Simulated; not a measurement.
Species: Po V. Configuration: [Hg]. Calculated with a radial shooting solver on a logarithmic mesh with Libxc functionals: scalar-relativistic Kohn-Sham, LDA (Slater exchange, Perdew-Wang correlation), spin-polarised, spherical densities, point nucleus.

Normalised radial functions P(r) = r R(r), r in bohr:

r	5d
0.0007986	0.0000
0.001074	0.0000
0.001432	0.0000
0.001925	0.0001
0.002568	0.0002
0.003453	0.0004
0.004605	0.0008
0.006191	0.0017
0.008258	0.0037
0.0111	0.0079
0.01481	0.0163
0.01991	0.0332
0.02655	0.0636
0.0357	0.1167
0.04761	0.1946
0.06402	0.2929
0.08538	0.3688
0.1148	0.3501
0.1531	0.1610
0.2058	-0.1940
0.2745	-0.5028
0.3662	-0.4910
0.4923	-0.0338
0.6566	0.6012
0.8828	1.0199
1.177	0.9911
1.583	0.6579
2.111	0.3080
2.839	0.0906
3.786	0.0156
5.09	0.0012

5d: eigenvalue -73.694 eV, 2 radial nodes at r = 0.177, 0.500 bohr, <r> = 1.16 bohr, 90 % of the charge inside 1.72 bohr.

The calculation behind this took 0.32 s on one thread (processor not recorded).
